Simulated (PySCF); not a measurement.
Calculation: CAM-B3LYP-D3(BJ)/def2-TZVP // CAM-B3LYP-D3(BJ)/def2-SVP in PySCF. All species are isolated molecules in the gas phase. One relaxed conformer stands for a flexible species; it need not be the lowest. Excitations are Tamm–Dancoff values on a coarser integration grid. The basis has no diffuse functions, so Rydberg states are missing or too high.

Reference species (SMILES): `C[O][In]([O]C)[O]C` (neutral, multiplicity 1).

- S1 excitation (TDA) = 4.53 eV
- HOMO–LUMO gap = 8.15 eV
- S1 oscillator strength = 0.000
- S1–T1 gap (TDA) = 0.37 eV

Changed species: `C[O][In]([CH2]C)[CH2]C` (2 of 3 OCH3 replaced by C2H5; the reference has 0 of 3 OCH3 replaced by C2H5).

Question: What does the change do to the S1 excitation (TDA), HOMO–LUMO gap, S1 oscillator strength and S1–T1 gap (TDA)?

Answer: the S1 excitation (TDA) goes up by 0.20 eV, to 4.73 eV; the HOMO–LUMO gap drops by 0.17 eV, to 7.98 eV; the S1 oscillator strength is nearly the same; the S1–T1 gap (TDA) drops by 0.16 eV, to 0.21 eV.
